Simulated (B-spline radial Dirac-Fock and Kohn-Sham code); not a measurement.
**Atomic SCF run for Np⁺**

ΔSCF core binding energies without Breit or QED terms, calculated with a radial finite-basis atomic code.

Input (task.json):

```json
{"items": [{"Z": 93, "q": 1, "cfg": [[1, 0, 2], [2, 0, 2], [2, 1, 6], [3, 0, 2], [3, 1, 6], [3, 2, 10], [4, 0, 2], [4, 1, 6], [4, 2, 10], [4, 3, 14], [5, 0, 2], [5, 1, 6], [5, 2, 10], [5, 3, 4], [6, 0, 2], [6, 1, 6], [6, 2, 1], [7, 0, 1]], "A": 237, "rrms": 5.7436, "do": "settings", "holes": ["K", "L3", "M5"],
  "settings": [{"rel": "dirac", "method": "pbe,pbe", "nuc": "fermi", "radius_factor": 1.0, "rmax": 45.0, "h": 0.3, "order": 5, "points": 10, "c_factor": 1.0, "maxit": 60, "damp": 0.5, "ndamp": 3, "tol": 0.0001}]}]}
```

Command: `python xray2_run.py task.json out`

Ground-state iterations:

```
iter   energy (Ha)        error
   1   -28850.01807532  4.02e+00
   2   -28855.21879655  5.16e-01
   3   -28859.39544290  1.06e-01
   4   -28859.69528314  4.01e-02
   5   -28859.71954537  2.20e-02
   6   -28859.72752905  4.87e-03
   7   -28859.72779456  3.30e-03
   8   -28859.72806668  5.72e-04
   9   -28859.72807524  7.08e-06
  10   -28859.72807524  8.00e-07
```

The ground state converged in 10 iterations, with total energy -28859.72808 Ha, virial ratio 1.81302 and highest orbital energy -7.66 eV. ΔSCF binding energies: K (1s) 119527.6 eV, L3 (2p3/2) 17624.4 eV, M5 (3d5/2) 3656.6 eV.
